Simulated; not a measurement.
Cost and result for the atomization energy of CH₅InOSi (9 atoms, 8 bonds).

```xyz
9

O     0.198    1.888    0.392
Si   -0.006    0.256    0.597
C    -0.013   -0.641   -0.992
In   -0.300   -2.882   -0.831
H     0.212    2.425    1.186
H     1.086   -0.269    1.479
H    -0.825   -0.286   -1.640
H     0.934   -0.501   -1.527
H    -1.286    0.009    1.334
```

Total charge 0; spin multiplicity 1. Correlated methods include outer-core shells of In, which these sets cover unevenly. In takes the def2 core potential. The bonds changed during the relaxation, so this is another structure than the one it started from. The structure was optimised at the PBE0-D4/def2-TZVP level. It is one conformer, not always the lowest. Program: an electronic-structure code. All runs use 4 threads of a server CPU on a shared host. Times are those of one run each, without the atoms' runs, and a repeat can differ threefold. Electronic energies, without spin–orbit coupling; frozen cores. CCSD(T)/CBS adds CCSD(T) − MP2 in def2-TZVPP to the MP2 limit, and its time is that of the two runs behind it. T1 = 0.014. With those shells the extrapolation isn't a true limit. HSE06 is the plane-wave form, built on full-range PBE exchange.

CCSD(T)/CBS is a level of theory with its own doubt, some kJ/mol a heavy atom from the limit and from the frozen cores, so smaller differences don't rank the functionals.

```
                             level  functions  wall time
              revPBE-D4/def2-TZVPP        224      1.9 s
                PBE0-D4/def2-TZVPP        224      2.6 s
               HSE06-D4/def2-TZVPP        224      2.7 s
               BHLYP-D4/def2-TZVPP        224      2.8 s
           CAM-B3LYP-D4/def2-TZVPP        224      3.1 s
                  CCSD(T)/def2-SVP         97      3.9 s
r2SCAN-D4/def2-TZVPP (with forces)        224      4.5 s
             r2SCANh-D4/def2-TZVPP        224      4.6 s
               PBE-QIDH/def2-TZVPP        224      4.8 s
                 B97M-V/def2-TZVPP        224        8 s
                    MP2/def2-QZVPP        416       17 s
                CCSD(T)/def2-TZVPP        224      100 s
                 CCSD(T)/CBS(def2)          –      2 min
```

Task: What atomization energy does each give, and how far from CCSD(T)/CBS? (Estimate.)

Result: the program gave:
```
                             level  atomization (kJ/mol)  difference from CCSD(T)/CBS  per bond
              revPBE-D4/def2-TZVPP                2963.3                        -65.3      -8.2
                PBE0-D4/def2-TZVPP                2986.8                        -41.8      -5.2
               HSE06-D4/def2-TZVPP                2988.7                        -39.9      -5.0
               BHLYP-D4/def2-TZVPP                2929.7                        -98.9     -12.4
           CAM-B3LYP-D4/def2-TZVPP                3015.2                        -13.4      -1.7
                  CCSD(T)/def2-SVP                2800.3                       -228.3     -28.5
r2SCAN-D4/def2-TZVPP (with forces)                3009.6                        -19.0      -2.4
             r2SCANh-D4/def2-TZVPP                2992.0                        -36.6      -4.6
               PBE-QIDH/def2-TZVPP                2979.5                        -49.1      -6.1
                 B97M-V/def2-TZVPP                3016.1                        -12.5      -1.6
                    MP2/def2-QZVPP                3033.6                          5.0       0.6
                CCSD(T)/def2-TZVPP                2943.5                        -85.1     -10.6
                 CCSD(T)/CBS(def2)                3028.6                          0.0       0.0
```

Leaving LDA and LC-ωPBE aside and taking each functional with its dispersion term where it has one, the values, not all of them listed here, spread over 99.9 kJ/mol, from BHLYP-D4 to PBE-D4. LDA lies +395.3 kJ/mol from PBE without D4, its usual overbinding. At CCSD(T), def2-SVP lies −228.2 kJ/mol from the extrapolated value and def2-TZVPP −85.1 kJ/mol: correlation converges slowly with the basis, and small sets miss more of it in the bonded molecule than in its fragments. In def2-TZVPP, CCSD(T) changes the Hartree–Fock value by +752.6 kJ/mol (the triples alone add +42.0 kJ/mol) and MP2 changes it by +791.7 kJ/mol; breaking electron pairs costs correlation energy, which Hartree–Fock lacks.

Spin–orbit coupling would lower the free In atoms strongly, and the atomization energy with them, by more than many differences here.

Wall-clock times of runs on species here (9 atoms): PBE0-D4/def2-SVP single point, 1.1 s; LC-wPBE/def2-TZVPP single point, 2.4 s; CAM-B3LYP-D4/def2-TZVPP single point, 3.1 s; r2SCANh-D4/def2-TZVPP single point, 4.6 s; MP2/def2-QZVPP single point, 17 s; PBE0-D4/def2-TZVP vibrational analysis, 1.8 min. They ran on 4 threads (processor not recorded). The program was a development build.
